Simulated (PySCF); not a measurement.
**Polarisability and C₆ of Th⁶⁷⁺ (thorium, charge +67)**

[Ar] 3d5, high-spin 6S determinant. Computed with PySCF 2.14 in an uncontracted even-tempered set (17 s from 20 bohr⁻², ratio 2.5; 13 p from 26 bohr⁻², ratio 2.5; 7 d from 26 bohr⁻², ratio 2.5; 4 f from 99 bohr⁻², ratio 2.7; 3 g from 150 bohr⁻², ratio 2.7), with the spin-free X2C one-electron Hamiltonian (Gaussian nucleus). Coupled (time-dependent) response in atomic units; α is the mean over directions.

```csv
method,mean α (bohr³),C₆ (like pair),S(−4)
UHF,0.001017,4.539e-05,7.820e-07
PBE0,0.001015,4.541e-05,7.722e-07
```

S(−4) is the Cauchy moment in α(ω) = α(0) + S(−4) ω² + …

α(iu) at PBE0:

| u (hartree) | α(iu) (bohr³) |
| --- | --- |
| 0 | 0.001015 |
| 6.00 | 0.0009884 |
| 12.0 | 0.0009192 |
| 24.0 | 0.0007432 |
| 36.0 | 0.0006012 |
| 48.0 | 0.0005057 |
| 60.0 | 0.0004411 |
| 90.0 | 0.0003440 |
| 120 | 0.0002842 |
| 180 | 0.0002043 |
| 300 | 0.0001160 |

For an ion, C₆ is the dispersion term alone; charge-induced terms of lower order in 1/R come first.

Spin-orbit coupling, which splits the p, d and f shells strongly at this Z, is absent. Spin-orbit coupling is strong in this species (close to jj coupling), so the high-spin LS determinant is a model state, not a physical level.
